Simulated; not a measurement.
Two isomers of C2H6SSi: A = `CC1[SiH2]S1`, B = `SC1C[SiH2]1`.

Computed with an electronic-structure code on PBE0-D4/def2-TZVP structures; ΔE is electronic, products minus reactants. CCSD(T)/CBS adds triple-zeta CCSD(T) − MP2 to the extrapolated MP2 energy (def2 sets, frozen cores). Functionals use def2-TZVPP. B3LYP here is the variant with VWN-RPA as its local correlation; programs differ in this. Each species was taken in one conformer, which may not be the lowest.

Task: Which is lower in electronic energy at CCSD(T)/CBS, and by how much? (Estimate.)

Result: the program gave: A, by 29.4 kcal/mol.

Task: Give E(B) − E(A) in kcal/mol with B3LYP-D4, MP2/def2-TZVPP, LDA (SPW92), BLYP-D4, CCSD(T)/def2-SVP, PBE-D4, r2SCAN-D4. (Best estimate.)

Result: The calculation gave: B3LYP-D4 28.7, MP2/def2-TZVPP 30.0, LDA (SPW92) 27.1, BLYP-D4 28.4, CCSD(T)/def2-SVP 28.2, PBE-D4 28.6, r2SCAN-D4 29.5. None reverses the order clearly.

Task: Does the order hold for the free energy at 298.15 K (harmonic terms from PBE0-D4)? (Best estimate.)

Result: The calculation gave: Yes: G(B) − G(A) = +26.8 kcal/mol, for one conformer each.

Largest T1 diagnostic: 0.012.

Leaving LDA and LC-ωPBE aside and taking each functional with its dispersion term where it has one, the values, not all of them listed here, spread over 2.2 kcal/mol, from CAM-B3LYP-D4 to B97M-V. LDA lies −1.5 kcal/mol from PBE without D4. At CCSD(T), def2-SVP lies −1.2 kcal/mol from the extrapolated value and def2-TZVPP −0.5 kcal/mol.

Wall times of runs on species here (10 atoms): BLYP-D4/def2-TZVPP single point (2 runs), 1.1 to 3.1 s each; PBE0-D4/def2-TZVPP single point (2 runs), 1.6 to 4.4 s each; r2SCAN-D4/def2-TZVPP single point (2 runs), 2.4 to 7.5 s each; PBE0-D4/def2-TZVP vibrational analysis (2 runs), 76 s to 3.2 min each. They ran on 2 threads of AMD EPYC 9R45 or Arm Neoverse V1. The hosts were shared, so the times are rough. The program was a development build.
